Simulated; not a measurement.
**From C2H6 to C2H3Br3: predicting a member**

On one C centre that keeps CH3, n of the H ligands are replaced by Br. The atomisation energy (no zero-point term) y in kJ/mol at CCSD(T)/def2-TZVPP. Shapes, held fixed at every level: PBE0-D4/def2-TZVP. Programs: an electronic-structure code.

| molecule | n | y (kJ/mol) |
| --- | --- | --- |
| C2H6 | 0 | 2926 |
| C2H5Br | 1 | 2790 |
| C2H4Br2 | 2 | ? |
| C2H3Br3 | 3 | 2473 |

Question: Fit y = c + s·n to the known rows and predict C2H4Br2.

Answer: 
1. Means of the 3 rows: n = 1.33333, y = 2729.7.
2. Σ(Δn)² = 4.6667, Σ(Δn·Δy) = -709.67, so the slope is -709.67/4.6667 = -152.07.
3. Intercept: 2729.7 − (-152.07) × 1.33333 = 2932.5. The largest residual of the fit is 9.6.
4. C2H4Br2: 2932.5 + (-152.07) × 2 = 2628 kJ/mol.

The run gave 2640 kJ/mol, so the prediction is off by -12 kJ/mol, about the scatter of the fit. The step per swap changes from -136 to -167 kJ/mol along the series, so a line misses the bend: the ligands act on one another. The slope is only an average step. Other levels give for C2H4Br2: SPW92/def2-TZVPP 3122; BHLYP-D4/def2-TZVPP 2612; CCSD(T)/def2-SVP 2560 kJ/mol. Spin-orbit coupling of the free atoms (H 0, Br 15 kJ/mol each; the atoms kept shift only the intercept) is left out. Relativity is left out for Br unless named. Correlated rows may include outer-core shells of Br, which these sets cover unevenly.

Timing: 16 timed runs behind this (inputs of 8 atoms) needed 0.35 s to 2.3 min of wall time each (median 3.4 s), on 2 to 4 threads of AMD EPYC 7R13 or Arm Neoverse V2 (where recorded), plus one NVIDIA H100 GPU for 2 of the runs. Some hosts and some GPUs were shared, and the program was a development build.
